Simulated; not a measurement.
`COB(N)O[SiH3]` + `CB(C)N` → `CB(N)[SiH3]` + `COB(N)OC`  (redistribution)

Calculated with an electronic-structure code (gas phase, PBE0-D4/def2-TZVP geometries, no zero-point term in ΔE). CBS: MP2 limit from def2 TZ/QZ plus the TZ coupled-cluster correction, frozen cores. Functionals use def2-TZVPP. B3LYP here is the variant with VWN-RPA as its local correlation; programs differ in this. Each species was taken in one conformer, which may not be the lowest.

```json
{"level": "PBE0-D4", "ΔE (kJ/mol)": "190.5", "difference from CCSD(T)/CBS": "-15.3"}
{"level": "B3LYP-D4", "ΔE (kJ/mol)": "200.0", "difference from CCSD(T)/CBS": "-5.8"}
{"level": "ωB97M-V", "ΔE (kJ/mol)": "204.9", "difference from CCSD(T)/CBS": "-0.9"}
{"level": "PBE", "ΔE (kJ/mol)": "180.1", "difference from CCSD(T)/CBS": "-25.7"}
{"level": "B3LYP", "ΔE (kJ/mol)": "199.7", "difference from CCSD(T)/CBS": "-6.1"}
{"level": "HF/def2-TZVPP", "ΔE (kJ/mol)": "219.5", "difference from CCSD(T)/CBS": "13.7"}
{"level": "MP2/def2-TZVPP", "ΔE (kJ/mol)": "214.4", "difference from CCSD(T)/CBS": "8.6"}
{"level": "SCS-MP2/def2-TZVPP", "ΔE (kJ/mol)": "211.4", "difference from CCSD(T)/CBS": "5.6"}
{"level": "CCSD/def2-TZVPP", "ΔE (kJ/mol)": "205.5", "difference from CCSD(T)/CBS": "-0.3"}
{"level": "CCSD(T)/def2-TZVPP", "ΔE (kJ/mol)": "202.1", "difference from CCSD(T)/CBS": "-3.7"}
{"level": "HF/def2-QZVPP", "ΔE (kJ/mol)": "221.4", "difference from CCSD(T)/CBS": "15.6"}
{"level": "MP2/def2-QZVPP", "ΔE (kJ/mol)": "217.1", "difference from CCSD(T)/CBS": "11.3"}
{"level": "SCS-MP2/def2-QZVPP", "ΔE (kJ/mol)": "214.2", "difference from CCSD(T)/CBS": "8.4"}
{"level": "HF/CBS(def2)", "ΔE (kJ/mol)": "221.7", "difference from CCSD(T)/CBS": "15.9"}
{"level": "MP2/CBS(def2)", "ΔE (kJ/mol)": "218.0", "difference from CCSD(T)/CBS": "12.2"}
{"level": "CCSD/CBS(def2)", "ΔE (kJ/mol)": "209.1", "difference from CCSD(T)/CBS": "3.3"}
{"level": "CCSD(T)/CBS", "ΔE (kJ/mol)": "205.8", "difference from CCSD(T)/CBS": "0"}
```

Largest T1 diagnostic among the species: 0.013.

From PBE to PBE0 (25 % exact exchange), in def2-TZVPP and without D4, ΔE moves by +10.1 kJ/mol. In def2-TZVPP, CCSD(T) changes the Hartree–Fock value by −17.4 kJ/mol (the triples alone add −3.4 kJ/mol) and MP2 changes it by −5.1 kJ/mol.

CCSD(T)/CBS has its own doubt, a few kJ/mol and more with outer-core shells, so smaller differences from it don't rank the levels.

Wall times of runs on species here (12 to 14 atoms): PBE0-D4/def2-TZVPP single point (4 runs), 2 to 5 s each on 2 to 8 threads, plus one NVIDIA H100 GPU for one of the runs; B97M-V/def2-TZVPP single point (3 runs), 6.5 to 17 s each on 2 to 8 threads; PBE0-D4/def2-TZVP relaxation (4 runs), 34 to 76 s each on 2 to 8 threads, plus one NVIDIA H100 GPU for one of the runs; PBE0-D4/def2-TZVP vibrational analysis (3 runs), 2.2 to 3.9 min each on 2 to 8 threads. They ran on AMD EPYC 7R13 or Arm Neoverse V1 (where recorded). Some hosts and some GPUs were shared with other jobs. The program was a development build.
